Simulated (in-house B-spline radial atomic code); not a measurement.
Radial electron density of the protactinium ion Pa¹⁶⁺, [Xe] 4f14 5d7. Computed with an all-electron radial atomic-structure program (B-spline basis): Dirac-Hartree-Fock, average of configuration, Fermi nucleus of rms radius 5.69952 fm.

Columns: r (bohr), 4πr²n(r) (electrons per bohr), bar.

```
0.000329    4.453 #
0.000403    6.021 ##
0.000494    8.102 ##
0.000604     10.8 ###
 0.00074    14.34 ####
0.000906    18.91 #####
 0.00111    24.75 ######
 0.00136    32.11 ########
 0.00166    41.02 ##########
 0.00203    51.86 #############
 0.00249    64.78 ################
 0.00305    79.28 ####################
 0.00373    94.71 ########################
 0.00457    110.3 ############################
  0.0056    124.2 ###############################
 0.00685    134.7 ##################################
 0.00839    139.9 ###################################
  0.0103      139 ###################################
  0.0126    133.1 #################################
  0.0154    125.9 ################################
  0.0188      123 ###############################
  0.0231    129.7 ################################
  0.0282    146.1 #####################################
  0.0346    165.9 ##########################################
  0.0423    175.6 ############################################
  0.0518    167.5 ##########################################
  0.0634    149.1 #####################################
  0.0776    141.2 ###################################
  0.0951    154.6 #######################################
   0.116    169.6 ##########################################
   0.142      157 #######################################
   0.174    121.1 ##############################
   0.214      103 ##########################
   0.261    115.2 #############################
    0.32    119.1 ##############################
   0.392    90.05 #######################
    0.48    54.35 ##############
   0.587    37.95 ##########
   0.719    32.06 ########
    0.88    22.09 ######
    1.08    9.964 ##
    1.32    2.809 #
    1.61   0.4636 
    1.98  0.03545 
    2.42  0.00128 
    2.96 1.642e-05
```

On this grid the curve has 4 maxima, near 0.00839, 0.0423, 0.116, 0.32 bohr.

The 5p1/2 radial function P(r) = rR(r), positive near the nucleus, with its small component Q(r) (sign convention: Q ≈ (P' + κP/r)/2c):

```csv
r (bohr),P,Q
0.00022,0.005786,0.0164
0.000329,0.008608,0.02221
0.000494,0.01251,0.02993
0.00074,0.01804,0.03992
0.00111,0.02621,0.05278
0.00166,0.03853,0.06867
0.00249,0.05781,0.08771
0.00373,0.08803,0.1085
0.0056,0.1353,0.1281
0.00839,0.2052,0.1398
0.0126,0.298,0.1336
0.0188,0.3883,0.09877
0.0282,0.4064,0.0317
0.0423,0.2274,-0.04523
0.0634,-0.2003,-0.07962
0.0951,-0.5711,-0.03256
0.142,-0.246,0.04275
0.214,0.6673,0.04041
0.32,0.5628,-0.02165
0.48,-0.866,-0.03242
0.719,-1.417,-0.002675
1.08,-0.6115,0.005212
1.61,-0.07729,0.001056
2.42,-0.001664,2.783e-05
```

Run time: a run of the calculation behind this took 2 s of wall time on one thread (processor not recorded).
